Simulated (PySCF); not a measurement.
## Electron correlation in Cr⁺ (chromium, charge +1)

[Ar] 3d4 4s1, high-spin 6D determinant (an excited configuration). Computed with PySCF 2.14 in aug-cc-pVTZ-DK (8s7p5d3f2g, 93 functions), with the spin-free X2C one-electron Hamiltonian (Gaussian nucleus). Frozen: [Ar]; 5 electrons correlated.

```csv
level,correlation energy (mhartree)
CCSD,-61.07
(T),-0.87
CCSD(T),-61.94
```

Diagnostics: T1 = 0.0082, D1 = 0.0168, largest double amplitude 0.021.

Problem. Is a single reference adequate?

Solution. Yes: T1 lies below 0.03 and no double amplitude reaches 0.07.

The PySCF run behind this took 6.7 s of wall time on one thread of Intel Xeon 6975P-C. The host was shared with other jobs. Work shared with other runs, such as the integrals, isn't counted.
